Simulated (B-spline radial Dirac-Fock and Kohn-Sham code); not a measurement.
# X-ray lines that fill the K vacancy in Fr⁶⁺

System: the Fr⁶⁺ ion, configuration [Xe] 4f14 5d10 6s2 6p1.

The run's input, task.json:

```json
{"items": [{
  "Z": 87,
  "q": 6,
  "cfg": [[1, 0, 2], [2, 0, 2], [2, 1, 6], [3, 0, 2], [3, 1, 6], [3, 2, 10], [4, 0, 2], [4, 1, 6], [4, 2, 10], [4, 3, 14], [5, 0, 2], [5, 1, 6], [5, 2, 10], [6, 0, 2], [6, 1, 1]],
  "A": 223,
  "rrms": 5.6951,
  "do": ["binding", "quiet", "decay"],
  "holes": ["K", "L1", "L2", "L3", "M1", "M2", "M3", "M4", "M5", "N1", "N2", "N3", "N4", "N5", "N6", "N7"]
}]}
```

Run with: `python xray_run.py task.json out`

The computed values come from an atomic code on a B-spline grid: one-electron (LDA, Dirac) transition rates at Dirac-Fock energies.

```
 line  multipole  energy (eV)  rate (s⁻¹)  share (%)
 K-L1         M1      82484.8    8.35e+13     0.0759
  Kα2         E1      83224.5    3.26e+16       29.6
  Kα1         E1      86099.8    5.36e+16       48.7
 K-M1         M1      96471.0    2.66e+13     0.0241
  Kβ3         E1      96803.4    5.99e+15       5.45
  Kβ1         E1      97462.0    1.18e+16       10.7
Kβ5''         E2      97993.6    1.89e+14      0.172
 Kβ5'         E2      98128.8    2.22e+14      0.202
Kβ2''         E1     100116.8    1.47e+15       1.33
 Kβ2'         E1     100284.8    2.94e+15       2.68
 K-N4         E2     100522.7    5.29e+13     0.0481
 K-N5         E2     100553.9    6.24e+13     0.0567
 K-O2         E1     100946.7    3.26e+14      0.296
 K-O3         E1     100982.6    6.49e+14      0.590
 K-P3         E1     101131.1    2.34e+13     0.0213
```

The listed lines hold 100.0 % of the radiative rate. The radiative width is 72.4 eV in the length form and 74.1 eV in the velocity form; the two differ because the transition energies are not eigenvalue differences of the potential that gave the orbitals. Kα2/Kα1 is 0.608 and Kβ/Kα is 0.276.
